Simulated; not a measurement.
Cu(IH)(CF3) (C4H4CuF3N2), 14 atoms. Hardware: 4 threads of Arm Neoverse V1 on a shared host.

The 6-31G sets use Cartesian d functions. Correlated methods freeze 18 core orbitals.

(1) How many basis functions does each of these runs have, and roughly what does it cost? PBE-D4/def2-SVP, charge 0 singlet, relaxation, 6 steps; PBE-D4/def2-SVP, charge -1 doublet at the geometry of the charge 0 singlet, energy, from earlier orbitals; PBE0-D4/def2-SVP, charge 0 singlet, energy, from earlier orbitals; MP2/def2-TZVP, charge 0 singlet, energy, from earlier orbitals; r2SCANh-D4/def2-TZVP, charge 0 singlet, energy, from earlier orbitals; B3LYP-D4/6-31G, charge 0 singlet, energy; PBE-D4/def2-SVP, charge 0 singlet, energy with a search over starts; PBE-D4/def2-SVP, charge 0 singlet, energy, from earlier orbitals; BLYP-D4/def2-TZVP, charge 1 doublet at the geometry of the charge 0 singlet, energy, from earlier orbitals; r2SCAN-D4/def2-TZVP, charge 0 singlet, energy, from earlier orbitals; r2SCAN-D4/def2-TZVP, charge 0 triplet at the geometry of the charge 0 singlet, energy, from earlier orbitals; PBE0-D4/def2-TZVP, charge 0 triplet at the geometry of the charge 0 singlet, energy.

Results:

(1) Other jobs shared the machine, so times can vary by a factor of up to 3. A dash marks memory too small to be measured apart from the calling script's.

```tsv
run	functions	fitting or Cholesky vectors	wall time	peak host memory (GiB)
PBE-D4/def2-SVP, charge 0 singlet, energy, from earlier orbitals	177	2036	3.1 s	–
B3LYP-D4/6-31G, charge 0 singlet, energy	118	1408	3.1 s	–
PBE-D4/def2-SVP, charge 0 singlet, energy with a search over starts	177	2036	3.9 s	–
PBE0-D4/def2-SVP, charge 0 singlet, energy, from earlier orbitals	177	1814	4.2 s	–
PBE-D4/def2-SVP, charge -1 doublet at the geometry of the charge 0 singlet, energy, from earlier orbitals	177	2036	9 s	–
r2SCAN-D4/def2-TZVP, charge 0 singlet, energy, from earlier orbitals	348	2127	13 s	0.66
BLYP-D4/def2-TZVP, charge 1 doublet at the geometry of the charge 0 singlet, energy, from earlier orbitals	348	2127	15 s	0.71
PBE-D4/def2-SVP, charge 0 singlet, relaxation, 6 steps	177	2036	15 s	–
MP2/def2-TZVP, charge 0 singlet, energy, from earlier orbitals	348	2509	17 s	1.4
r2SCANh-D4/def2-TZVP, charge 0 singlet, energy, from earlier orbitals	348	2147	19 s	1.3
PBE0-D4/def2-TZVP, charge 0 triplet at the geometry of the charge 0 singlet, energy	348	2509	45 s	1.9
r2SCAN-D4/def2-TZVP, charge 0 triplet at the geometry of the charge 0 singlet, energy, from earlier orbitals	348	2127	85 s	1.6
```
